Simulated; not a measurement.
Reactions of CH₇FOSSi₂ (`CO[SiH2]S[SiH2]F`).

Computed with an electronic-structure code on PBE0-D4/def2-TZVP structures; ΔE is electronic, products minus reactants. CBS: MP2 limit from def2 TZ/QZ plus the TZ coupled-cluster correction, frozen cores. This one scheme is used for every species. Functionals use def2-TZVPP. def2 core potentials past Kr. For Ge, Te outer-core shells are correlated without core-valence functions, which leaves a few kJ/mol of doubt a bond. Scalar relativity is left out up to krypton. One conformer a species, not always the lowest.

```tsv
reaction	CCSD(T)/CBS(def2) (kJ/mol)
`CO[SiH2]S[SiH2]F` + `F[SiH](S)[GeH3]` → `F[SiH2][SiH](F)S` + `CO[SiH2][S][GeH3]`	?
`CO[SiH2]S[SiH2]F` + H₂Te → `F[SiH2][TeH]` + `CO[SiH2]S`	12
`CO[SiH2]S[SiH2]F` + `N[SiH2]S` → `N[SiH2]S[SiH2]F` + `CO[SiH2]S`	-4
`CO[SiH2]S[SiH2]F` + `CC(=N)N` → `C/N=C(\C)N` + `O[SiH2]S[SiH2]F`	-31
`CO[SiH2]S[SiH2]F` + `CBO` → `CBO[SiH2]F` + `CO[SiH2]S`	-32
`CO[SiH2]S[SiH2]F` + `O[SiH](O)O` → `CO[SiH](O)O` + `O[SiH2]S[SiH2]F`	-2
`CO[SiH2]S[SiH2]F` + `O[SiH](O)O` → `O[SiH](O)O[SiH2]F` + `CO[SiH2]S`	-56
`CO[SiH2]S[SiH2]F` + `[AlH2][SH]` → `F[SiH2][S][AlH2]` + `CO[SiH2]S`	?
`CO[SiH2]S[SiH2]F` + `OBS` → `F[SiH2]OBS` + `CO[SiH2]S`	?
```

Q: Fill in the missing values. (Estimate.)

A: The calculation gave: `CO[SiH2]S[SiH2]F` + `F[SiH](S)[GeH3]` → `F[SiH2][SiH](F)S` + `CO[SiH2][S][GeH3]`: +47.1 kJ/mol; `CO[SiH2]S[SiH2]F` + `[AlH2][SH]` → `F[SiH2][S][AlH2]` + `CO[SiH2]S`: +1.0 kJ/mol; `CO[SiH2]S[SiH2]F` + `OBS` → `F[SiH2]OBS` + `CO[SiH2]S`: -35.8 kJ/mol.

Largest T1 diagnostic: 0.013, for `OBS`.

Wall times of runs on species here (3 to 13 atoms): PBE0-D4/def2-TZVPP single point (21 runs), 0.25 to 5.5 s each on 2 to 4 threads, plus one NVIDIA H100 GPU for 2 of the runs; PBE0-D4/def2-TZVP vibrational analysis (14 runs), 1.5 s to 2.6 min each on 2 to 4 threads, plus one NVIDIA H100 GPU for one of the runs. They ran on various AMD EPYC and Arm Neoverse processors (where recorded). Some hosts and some GPUs were shared with other jobs. The program was a development build.
